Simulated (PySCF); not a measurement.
**Working out the ionisation energy of At²⁺**

At²⁺ [Xe] 4f14 5d10 6s2 6p3 (4S) → At³⁺ [Xe] 4f14 5d10 6s2 6p2 (3P). All numbers are calculated (PySCF 2.14, scalar relativity through the core potential, in aug-cc-pwCVDZ-PP with ECP60MDF (6s5p4d1f, 48 functions)). Frozen: nothing. Energies in hartree (1 hartree = 27.21139 eV):

| part | At²⁺ (lower) | At³⁺ (upper) |
| --- | --- | --- |
| UHF | -260.413501 | -259.377394 |
| MP2 opposite-spin | -0.301469 | -0.294645 |
| MP2 same-spin | -0.181373 | -0.170384 |

Question: What does Hartree-Fock give?

Answer: (-259.377394) − (-260.413501) = 1.036107 hartree = 28.194 eV.

Question: What do MP2 and SCS-MP2 (6/5 opposite-spin, 1/3 same-spin) give?

Answer: The opposite-spin parts differ by 0.186 eV and the same-spin parts by 0.299 eV. MP2: 28.194 + (0.186) + (0.299) = 28.679 eV. SCS-MP2: 28.194 + 1.2 × (0.186) + (0.299)/3 = 28.517 eV.

Reference: 26.58 ± 0.05 eV (semi-empirical (NIST evaluation); NIST Atomic Spectra Database, ionization energies), between the lowest levels; spin-orbit coupling is absent from the calculation.

A double-zeta basis recovers only part of the correlation energy.

What remains against the reference includes basis incompleteness and correlation beyond second order.
